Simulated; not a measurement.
Isoelectronic series with 13 electrons, each ion in its NIST ground configuration. Method: non-relativistic Kohn-Sham, TPSS, spin-polarised, spherical densities, point nucleus; open shells are filled with parallel spins first (spin-orbit coupling, left out, can overturn this in heavy ions); meta-GGA in the generalised Kohn-Sham scheme; computed with a radial shooting solver on a logarithmic mesh with Libxc functionals. Total energies (hartree) and orbital eigenvalues (eV) (* marks an orbital that is empty in some or all of the ions):

ion,configuration,E (hartree),3p down*,3p up,3s down,3s up,2p down
Ni15+,[Ne] 3s2 3p1,-1399.57057,-472.7407,-477.7532,-511.1468,-516.3346,-1340.960
As20+,[Ne] 3s2 3p1,-2002.17556,-783.0578,-789.3534,-832.3722,-838.8340,-2107.366
Sr25+,[Ne] 3s2 3p1,-2713.13704,-1169.160,-1176.732,-1229.364,-1237.088,-3044.078
Tc30+,[Ne] 3s2 3p1,-3532.44589,-1630.966,-1639.811,-1702.047,-1711.026,-4150.998
Cd35+,[Ne] 3s2 3p1,-4460.09721,-2168.433,-2178.548,-2250.385,-2260.613,-5428.077
I40+,[Ne] 3s2 3p1,-5496.08818,-2781.537,-2792.922,-2874.354,-2885.829,-6875.288
Ce45+,[Ne] 3s2 3p1,-6640.4170,-3470.265,-3482.917,-3573.943,-3586.662,-8492.612
Eu50+,[Ne] 3s2 3p1,-7893.0826,-4234.605,-4248.525,-4349.142,-4363.103,-10280.04
Er55+,[Ne] 3s2 3p1,-9254.0840,-5074.553,-5089.740,-5199.946,-5215.148,-12237.56
Ta60+,[Ne] 3s2 3p1,-10723.4208,-5990.103,-6006.557,-6126.351,-6142.793,-14365.17
Pt65+,[Ne] 3s2 3p1,-12301.0926,-6981.253,-6998.972,-7128.354,-7146.035,-16662.87
Bi70+,[Ne] 3s2 3p1,-13987.0990,-8048.000,-8066.985,-8205.953,-8224.873,-19130.65
Ra75+,[Ne] 3s2 3p1,-15781.4398,-9190.342,-9210.592,-9359.147,-9379.304,-21768.51
Np80+,[Ne] 3s2 3p1,-17684.1147,-10408.28,-10429.79,-10587.93,-10609.33,-24576.46
Cf85+,[Ne] 3s2 3p1,-19695.1238,-11701.81,-11724.59,-11892.31,-11914.94,-27554.47

Timing: 15 timed runs behind this needed 0.12 to 0.15 s of wall time each (median 0.14 s), on one thread (processor not recorded).
